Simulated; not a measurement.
`C[O][SnH2][NH2]` + H₂ → `C[O][SnH3]` + NH₃  (hydrogenolysis of the Sn–N bond)

Program: an electronic-structure code. Geometries: PBE0-D4/def2-TZVP. ΔE: electronic, gas phase. CBS: MP2 limit from def2 TZ/QZ plus the TZ coupled-cluster correction, frozen cores. This one scheme is used for every species. DFT in def2-TZVPP. def2 core potentials past Kr. For Sn outer-core shells are correlated without core-valence functions, which leaves a few kJ/mol of doubt a bond. One conformer a species, not always the lowest.

CCSD(T)/CBS gives -3.0 kcal/mol.

(1) Another level gave -3.3 kcal/mol. Which?
A. PBE0/def2-TZVPP
B. HF/def2-TZVPP
C. BLYP-D4/def2-TZVPP
D. ωB97M-V/def2-TZVPP

Largest T1 diagnostic among the species: 0.013.

Answers

(1) C. BLYP-D4 -3.3, ωB97M-V -4.7, PBE0 -6.5, HF/def2-TZVPP -8.7 kcal/mol.

From BLYP to BHLYP (50 % exact exchange), in def2-TZVPP and without D4, ΔE moves by −1.6 kcal/mol. At CCSD(T), def2-SVP lies −3.7 kcal/mol from the extrapolated value and def2-TZVPP −1.3 kcal/mol.

CCSD(T)/CBS has its own doubt, a few kJ/mol and more with outer-core shells, so smaller differences from it don't rank the levels.

Wall times of runs on species here (2 to 11 atoms): BLYP-D4/def2-TZVPP single point (4 runs), 0.1 to 1.9 s each; PBE0-D4/def2-TZVP vibrational analysis (4 runs), 0.15 s to 2.2 min each. They ran on 2 to 4 threads of AMD EPYC 7R13 or Arm Neoverse V2 (where recorded). Some hosts were shared, and the program was a development build.
